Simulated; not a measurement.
A set of 12 reactions (substitution), with CCSD(T)/CBS values in kJ/mol:

```json
{"reaction": "`OBCCO` + `[SiH3]S` → `OBCS[SiH3]` + CH₃OH", "ΔE": "19.5"}
{"reaction": "`CCOCC#N` + NH₃ → `N#CN` + `CCOC`", "ΔE": "31.5"}
{"reaction": "`F/C=C(\\F)C(F)F` + `N[SiH3]` → `FC(F)N[SiH3]` + `F/C=C/F`", "ΔE": "-3.4"}
{"reaction": "`CCSB(O)O` + `N=C[SeH]` → `CC[Se]C=N` + `OB(O)S`", "ΔE": "-10.5"}
{"reaction": "`C=C(F)O[SiH3]` + `C[SiH2]O` → `C=C(F)O[SiH2]C` + `O[SiH3]`", "ΔE": "-3.6"}
{"reaction": "`N#[C][GeH2][SH]` + CH₃OH → `COC#N` + `[SH][GeH3]`", "ΔE": "97.9"}
{"reaction": "`[CH3][GeH]([SiH3])[SH]` + `[F][AlH][SH]` → `C[S][AlH][F]` + `[SiH3][GeH2][SH]`", "ΔE": "57.7"}
{"reaction": "`CC(N)S` + NH₃ → `NC(N)S` + CH₄", "ΔE": "10.3"}
{"reaction": "`OC([SiH3])[SiH2]Cl` + NH₃ → `NC([SiH3])[SiH2]Cl` + H₂O", "ΔE": "-22.5"}
{"reaction": "`C[SiH2]C[SiH2]F` + `[NH2][GeH3]` → `C[NH][GeH3]` + `F[SiH2]C[SiH3]`", "ΔE": "85.6"}
{"reaction": "`CC([SiH3])BF` + H–F → `CC(F)BF` + SiH₄", "ΔE": "96.3"}
{"reaction": "`CBOC=O` + `C#CO` → `C#COC=O` + `CBO`", "ΔE": "-10.4"}
```

Isolated molecules relaxed with PBE0-D4/def2-TZVP; ΔE leaves out vibrations. CBS: MP2 limit from def2 TZ/QZ plus the TZ coupled-cluster correction, frozen cores. This one scheme is used for every species. Double bonds are as drawn, so ΔE can hold a change between cis and trans. DFT in def2-TZVPP. B3LYP here is the variant with VWN-RPA as its local correlation; programs differ in this. For Ge, Se outer-core shells are correlated without core-valence functions, which leaves a few kJ/mol of doubt a bond. Scalar relativity is left out up to krypton. Each species was taken in one conformer, which may not be the lowest.

Question: Give the mean, mean absolute and largest difference (level minus CCSD(T)/CBS, kJ/mol) for: PBE0-D4, B3LYP-D4, ωB97X-V, ωB97M-V, B2PLYP, PBE, PBE0, B3LYP, SCS-MP2/def2-TZVPP, CCSD(T)/def2-TZVPP, HF/def2-QZVPP, SCS-MP2/def2-QZVPP, HF/CBS(def2), CCSD/CBS(def2). (Estimate.)

Answer: Computed: 
| level | mean | mean absolute | largest |
| --- | --- | --- | --- |
| PBE0-D4 | -3.9 | 5.0 | -20.1 |
| B3LYP-D4 | -5.4 | 6.6 | -17.9 |
| ωB97X-V | -3.7 | 6.4 | -19.0 |
| ωB97M-V | -2.1 | 4.5 | -12.0 |
| B2PLYP | -3.9 | 5.2 | -17.2 |
| PBE | -6.5 | 8.2 | -26.5 |
| PBE0 | -4.6 | 6.5 | -21.3 |
| B3LYP | -6.4 | 8.9 | -29.3 |
| SCS-MP2/def2-TZVPP | -1.1 | 2.0 | -5.4 |
| CCSD(T)/def2-TZVPP | -0.8 | 2.0 | -5.5 |
| HF/def2-QZVPP | -5.2 | 10.5 | -39.4 |
| SCS-MP2/def2-QZVPP | -0.6 | 1.1 | 2.9 |
| HF/CBS(def2) | -5.1 | 10.5 | -39.3 |
| CCSD/CBS(def2) | 0.0 | 1.2 | -3.9 |

The largest T1 diagnostic in the set is 0.016, for `C#COC=O` (customary mark 0.02).

CCSD(T)/CBS is a level of theory with its own doubt, and the functionals carry their triple-zeta basis error, so these figures describe this set and don't rank the functionals.

Wall-clock times of runs on species here (2 to 14 atoms): PBE0-D4/def2-TZVPP single point (45 runs), 0.15 to 9 s each on 2 to 4 threads, plus one NVIDIA H100 GPU for 3 of the runs; B97M-V/def2-TZVPP single point (33 runs), 0.45 to 19 s each on 2 to 4 threads; wB97M-V/def2-TZVPP single point (45 runs), 0.55 to 19 s each on 2 to 4 threads, plus one NVIDIA H100 GPU for 3 of the runs; CCSD(T)/def2-QZVPP single point (13 runs), 0.75 s to 4.3 min each on 2 to 4 threads, plus one NVIDIA H100 GPU for 3 of the runs; PBE0-D4/def2-TZVP relaxation (45 runs), 0.76 to 58 s each on 2 to 4 threads, plus one NVIDIA H100 GPU for 3 of the runs; PBE0-D4/def2-TZVP vibrational analysis (32 runs), 0.8 s to 5.4 min each on 2 to 4 threads. They ran on various AMD EPYC, Arm Neoverse and Intel Xeon processors (where recorded). Some hosts and some GPUs were shared, and the program was a development build.
